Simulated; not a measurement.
Isoelectronic series with 48 electrons, each ion in its NIST ground configuration. Method: Dirac Kohn-Sham, PBE, spin-unpolarised, spherical densities, finite nucleus; open shells fill j = l - 1/2 first; Fermi nuclear charge, rms radius of each element as measured or else 0.836 A^(1/3) + 0.57 fm; computed with a radial shooting solver on a logarithmic mesh with Libxc functionals. Total energies (hartree) and mean radii <r> (bohr):

| ion | configuration | E (hartree) | 4d5/2 | 4d3/2 | 4p3/2 | 4p1/2 |
|---|---|---|---|---|---|---|
| Cd | [Kr] 4d10 5s2 | -5595.90857 | 1.298 | 1.277 | 0.9703 | 0.9392 |
| Sb3+ | [Kr] 4d10 5s2 | -6481.52217 | 1.025 | 1.013 | 0.8608 | 0.8319 |
| Xe6+ | [Kr] 4d10 5s2 | -7441.66279 | 0.8665 | 0.8567 | 0.7703 | 0.7432 |
| La9+ | [Kr] 4d10 5s2 | -8477.3569 | 0.7569 | 0.7482 | 0.6964 | 0.6704 |
| Nd12+ | [Kr] 4d10 5s2 | -9589.9488 | 0.6746 | 0.6666 | 0.6352 | 0.6100 |
| Eu15+ | [Kr] 4d10 4f2 | -10781.5644 | 0.6196 | 0.6116 | 0.5899 | 0.5643 |
| Dy18+ | [Kr] 4d10 4f2 | -12054.8055 | 0.5657 | 0.5579 | 0.5458 | 0.5203 |
| Tm21+ | [Kr] 4d10 4f2 | -13410.7565 | 0.5208 | 0.5131 | 0.5076 | 0.4822 |
| Hf24+ | [Kr] 4d10 4f2 | -14851.5758 | 0.4827 | 0.4751 | 0.4744 | 0.4488 |
| Re27+ | [Kr] 4d10 4f2 | -16379.9222 | 0.4500 | 0.4424 | 0.4451 | 0.4193 |
| Pt30+ | [Kr] 4d10 4f2 | -17998.5666 | 0.4215 | 0.4139 | 0.4191 | 0.3930 |
| Tl33+ | [Kr] 4d10 4f2 | -19710.7538 | 0.3965 | 0.3889 | 0.3960 | 0.3694 |
| Po36+ | [Kr] 4d10 4f2 | -21520.0191 | 0.3743 | 0.3666 | 0.3751 | 0.3480 |
| Fr39+ | [Kr] 4d10 4f2 | -23430.3583 | 0.3545 | 0.3467 | 0.3563 | 0.3286 |
| Th42+ | [Kr] 4d10 4f2 | -25446.5942 | 0.3367 | 0.3288 | 0.3392 | 0.3108 |
| Np45+ | [Kr] 4d10 4f2 | -27574.5382 | 0.3206 | 0.3126 | 0.3236 | 0.2944 |
| Cm48+ | [Kr] 4d10 4f2 | -29819.2450 | 0.3060 | 0.2979 | 0.3092 | 0.2792 |
| Es51+ | [Kr] 4d10 4f2 | -32188.3941 | 0.2926 | 0.2844 | 0.2960 | 0.2651 |
| No54+ | [Kr] 4d10 4f2 | -34689.7574 | 0.2803 | 0.2720 | 0.2839 | 0.2520 |

Time and hardware: 19 timed runs behind this took 0.14 to 0.16 s of wall time each (median 0.15 s), on one thread (processor not recorded).
